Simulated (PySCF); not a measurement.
**Two-dimensional NMR puzzle**

Compound of formula C₅H₁₁NSi₂. Correlations simulated from computed shifts and the bond graph:

HSQC (one-bond C–H):
```
  δH     δC
6.63  128.9
6.45  119.5
6.40  124.8
2.24   10.9
```

COSY cross peaks (H two or three bonds apart, from the bond graph; peaks can be absent where the dihedral angle is near 90°):
```
  δH    δH
6.63  6.45
3.90  2.24
```

HMBC (two and three bonds, from the bond graph):
```
  δH                         δC
6.63        130.4, 124.8, 119.5
6.45  130.4, 128.9, 124.8, 10.9
6.40  130.4, 128.9, 119.5, 10.9
5.05               128.9, 124.8
3.90                130.4, 10.9
2.24        130.4, 124.8, 119.5
```

Carbons without hydrogens: δ 130.4.

[PySCF: shieldings: GIAO PBE0/pcSseg-1; structure optimised with GFN2-xTB; relativity neglected; one conformer; averaged over atoms made equivalent by symmetry, fast rotation or ring inversion; in vacuum]

References, each an isolated molecule treated in the same way: TMS for 1H (31.72 ppm), 13C (186.93 ppm).

Exchangeable hydrogens are left out of these lists.

**Question.** Work out the connectivity.

**Answer.** SMILES [SiH3]Cc1ccn([SiH3])c1.

Numbering as in the mapped SMILES `[SiH3:1][CH2:2][c:3]1[cH:4][cH:5][n:6]([SiH3:7])[cH:8]1` (H(Xn): hydrogen on atom n).

δC 130.4 is C3, a substituted aromatic carbon. δC 128.9 is C5, an aromatic CH next to a ring nitrogen (δH 6.63). δC 124.8 is C8, an aromatic CH next to a ring nitrogen (δH 6.40). δC 119.5 is C4, an aromatic CH (δH 6.45). δC 10.9 is C2, an sp3 CH2 bonded to Si, on an aromatic ring (δH 2.24). HMBC from δH 6.63 reaches the proton-free carbon C3. HMBC from δH 6.45 reaches the proton-free carbon C3. HMBC from δH 6.40 reaches the proton-free carbon C3. HMBC from δH 3.90 reaches the proton-free carbon C3. COSY links 6.63–6.45, 3.90–2.24.

The shifts were computed for this structure.

Shifts are as computed. Against solution values, carbons near 30 ppm lie about +3 ppm off and those near 130 ppm about +5 ppm. Of 1309 compounds with measured shifts, 239 miss one by over three times the rms of a fit or turn the order of signals round; such compounds aren't used in these exercises.

Run time: the PBE0/pcSseg-1 NMR shielding run behind this (19 atoms in its input) took 42 s on one thread of Arm Neoverse V2, with a peak memory of 0.82 GiB. The host was shared, so the time is rough.
